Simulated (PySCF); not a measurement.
C₅H₆O₂S₂.
Numbering: `[CH3:1][S:2](=[O:3])(=[O:4])[c:5]1[cH:6][cH:7][s:8][cH:9]1` (hydrogens: H10, H11, H12 on C1; H13 on C6; H14 on C7; H15 on C9)

Torsions of this conformer, `[CH3:1][S:2](=[O:3])(=[O:4])[c:5]1[cH:6][cH:7][s:8][cH:9]1`: C1–S2–C5–C6 -86°.

The closed-shell ground state was solved at several levels (PySCF, density fitting, gas phase, non-relativistic). The structure is a single PBE0-D3(BJ)/def2-SVP conformer in the gas phase; no vibrational or solvent corrections.

| level | basis functions | total energy (Eh) | HOMO (eV) | LUMO (eV) | gap (eV) | dipole (D) |
| --- | --- | --- | --- | --- | --- | --- |
| PBE0/pcSseg-1 | 197 | -1140.1609 | -7.71 | -1.31 | 6.40 | 4.76 |
| HF/pcSseg-1 | 197 | -1137.4020 | -9.82 | 2.18 | 12.00 | 5.32 |

**Question.** Estimate the row for B3LYP/def2-SVPD, a basis of 248 functions; the other rows only guide the guess.

**Answer.** Total energy -1140.4500 Eh, HOMO -7.50 eV, LUMO -1.56 eV, gap 5.94 eV, dipole 4.90 D.

**Question.** Over all these levels, which gives the widest orbital gap and which the narrowest?

**Answer.** HF/pcSseg-1 (Hartree–Fock, all exact exchange) has the widest, 12.00 eV, and B3LYP/def2-SVPD (global hybrid, 20 % exact exchange) the narrowest, 5.94 eV. Functional and basis both differ between the two, so the spread mixes both effects. The HOMO need not be the same orbital at Hartree–Fock and at DFT levels.

**Question.** How far do the dipole and the HOMO energy spread over the levels?

**Answer.** The dipole runs from 4.76 to 5.32 D (mean 4.99 D) and the HOMO from -9.82 to -7.50 eV.

Wall-clock times with 15 atoms in the input: HF/pcSseg-1 NMR shielding, 16 s; PBE0/pcSseg-1 NMR shielding, 35 s; TDDFT B3LYP/def2-SVPD, 7.2 min. They ran on one thread (processor not recorded). Each time covers all that its run computed.
